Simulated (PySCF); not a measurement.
Intended: HO$_{2}$, charge -1, singlet, geometry from GFN2-xTB, PySCF with BHANDHLYP/aug-cc-pVDZ.

Here is a job for PySCF.
```python
from pyscf import gto, scf, dft

mol = gto.Mole()
mol.atom = '''
    O     0.05490534    0.78093785   -0.03251581
    O     0.03987144   -0.67586595   -0.02806914
    H    -0.75821429   -0.84057518    0.48467963
'''
mol.basis = 'aug-cc-pvdz'
mol.charge = -1
mol.verbose = 4
mol.build()

mf = dft.RKS(mol)
mf = mf.define_xc_('0.5*HF + 0.5*B88, LYP', xctype='GGA')
mf.kernel()
```

The log (banner, timings and long lists left out):

```
cycle= 29 E= -142.201915326944  delta_E= -0.0234  |g|= 0.932  |ddm|= 0.734
  HOMO = 0.163990447157447  LUMO = 0.190127601414693  gap/eV = 0.71123
cycle= 30 E= -142.209692038465  delta_E= -0.00778  |g|= 0.918  |ddm|= 0.134
  HOMO = 0.16829135614597  LUMO = 0.195059930026123  gap/eV = 0.72841
cycle= 31 E= -142.196282318989  delta_E= 0.0134  |g|= 0.942  |ddm|= 0.314
  HOMO = 0.168983730605791  LUMO = 0.196007259431543  gap/eV = 0.73535
cycle= 32 E= -142.197023236961  delta_E= -0.000741  |g|= 0.941  |ddm|= 0.318
  HOMO = 0.182503005528114  LUMO = 0.211970778875052  gap/eV = 0.80186
cycle= 33 E= -142.159409794643  delta_E= 0.0376  |g|=    1  |ddm|= 0.547
  HOMO = 0.187208843531952  LUMO = 0.217408031289916  gap/eV = 0.82176
cycle= 34 E= -142.146412211036  delta_E= 0.013  |g|= 1.02  |ddm|= 0.159
  HOMO = 0.0905693104841774  LUMO = 0.141165268354288  gap/eV = 1.37679
cycle= 35 E= -142.525667310532  delta_E= -0.379  |g|= 0.528  |ddm|= 14.5
  HOMO = 0.0515436901421918  LUMO = 0.137101899857099  gap/eV = 2.32816
cycle= 36 E= -142.484547152636  delta_E= 0.0411  |g|= 0.655  |ddm|= 0.202
  HOMO = 0.188711946292846  LUMO = 0.217866703318742  gap/eV = 0.79334
cycle= 37 E= -142.135668813882  delta_E= 0.349  |g|= 1.04  |ddm|= 14.5
  HOMO = 0.190637984854888  LUMO = 0.22040616499531  gap/eV = 0.81003
cycle= 38 E= -142.128954298492  delta_E= 0.00671  |g|= 1.05  |ddm|= 0.109
  HOMO = 0.195861008557222  LUMO = 0.226608942352733  gap/eV = 0.83669
cycle= 39 E= -142.113518518393  delta_E= 0.0154  |g|= 1.08  |ddm|= 0.201
  HOMO = 0.190852414742902  LUMO = 0.221029863203698  gap/eV = 0.82117
cycle= 40 E= -142.135461966225  delta_E= -0.0219  |g|= 1.04  |ddm|= 0.453
  HOMO = 0.190871426811997  LUMO = 0.220741447076502  gap/eV = 0.81280
cycle= 41 E= -142.130648193867  delta_E= 0.00481  |g|= 1.05  |ddm|= 0.342
  HOMO = 0.188107469714919  LUMO = 0.217489724872251  gap/eV = 0.79953
cycle= 42 E= -142.137424966091  delta_E= -0.00678  |g|= 1.04  |ddm|= 0.135
  HOMO = 0.184761736539513  LUMO = 0.213437089379626  gap/eV = 0.78030
cycle= 43 E= -142.147322762458  delta_E= -0.0099  |g|= 1.02  |ddm|= 0.438
  HOMO = 0.0532185328812105  LUMO = 0.136752378056745  gap/eV = 2.27307
cycle= 44 E= -142.492213049215  delta_E= -0.345  |g|= 0.628  |ddm|= 14.2
  HOMO = 0.0560474324201361  LUMO = 0.137235325345494  gap/eV = 2.20924
cycle= 45 E= -142.495797479667  delta_E= -0.00358  |g|= 0.618  |ddm|= 0.0294
  HOMO = 0.0617171577235212  LUMO = 0.136853337710576  gap/eV = 2.04456
cycle= 46 E= -142.502032958039  delta_E= -0.00624  |g|= 0.599  |ddm|= 0.0315
  HOMO = 0.0955970074771781  LUMO = 0.142110449455175  gap/eV = 1.26570
cycle= 47 E= -142.533469713267  delta_E= -0.0314  |g|= 0.499  |ddm|= 0.197
  HOMO = 0.172493316050809  LUMO = 0.198749901460277  gap/eV = 0.71448
cycle= 48 E= -142.181354549222  delta_E= 0.352  |g|= 0.969  |ddm|= 14.3
  HOMO = 0.169861211938763  LUMO = 0.195965139719486  gap/eV = 0.71032
cycle= 49 E= -142.192368465288  delta_E= -0.011  |g|= 0.949  |ddm|= 0.213
  HOMO = 0.163432791847576  LUMO = 0.188393552824682  gap/eV = 0.67922
cycle= 50 E= -142.214466151389  delta_E= -0.0221  |g|= 0.909  |ddm|= 0.254
SCF not converged.
SCF energy = -142.214466151389
```

Diagnose this run.

The hybrid was given through define_xc_ with an HF term. The run doesn't converge: `SCF not converged.`. Mend: mf.xc = 'bhandhlyp'.
```diff
 mf = dft.RKS(mol)
-mf = mf.define_xc_('0.5*HF + 0.5*B88, LYP', xctype='GGA')
+mf.xc = 'bhandhlyp'
 mf.kernel()
```
The mended run converges to -150.88182 Eh.
